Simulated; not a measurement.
Effect of the nuclear size on the einsteinium ion Es+, [Rn] 5f11 7s1. Method: Dirac Kohn-Sham, BLYP, spin-unpolarised, spherical densities, finite nucleus; open shells fill j = l - 1/2 first; Fermi nuclear charge, rms radius 5.85 fm; computed with a radial shooting solver on a logarithmic mesh with Libxc functionals. The rms radius is varied about that value; shifts are against it.

| rms radius (fm) | total energy shift (eV) | density at nucleus (e/bohr^3) | 1s1/2 shift (meV) | 2s1/2 shift (meV) | 5p1/2 shift (meV) | 6s1/2 shift (meV) | 6p1/2 shift (meV) | 7s1/2 shift (meV) | 7p1/2 (empty) shift (meV) |
|---|---|---|---|---|---|---|---|---|---|
| 5.1718 | -157 | 1.218e+07 | -59500 | -10800 | -17.0 | -37.6 | -1.61 | -3.24 | 0.379 |
| 5.3942 | -107 | 1.184e+07 | -40300 | -7340 | -11.5 | -25.5 | -1.09 | -2.19 | 0.256 |
| 5.8505 | 0 | 1.121e+07 | 0.000 | 0.000 | 0.000 | 0.000 | 0.000 | 0.000 | 0.000 |
| 6.3887 | 129 | 1.056e+07 | 48900 | 8900 | 14.0 | 30.9 | 1.34 | 2.65 | -0.310 |
| 6.5116 | 159 | 1.042e+07 | 60200 | 11000 | 17.3 | 38.0 | 1.65 | 3.27 | -0.382 |

Slopes of the eigenvalues against <r^2> in GHz/fm^2, as finite differences over the two radii next to the reference (eigenvalue slopes, not the field-shift constants of lines): 1s1/2 1840000, 2s1/2 335000, 5p1/2 526, 6s1/2 1160, 6p1/2 50.2, 7s1/2 99.9, 7p1/2 (empty) -11.7.

Time and hardware: 5 timed runs behind this took 0.2 s of wall time each, on one thread (processor not recorded).
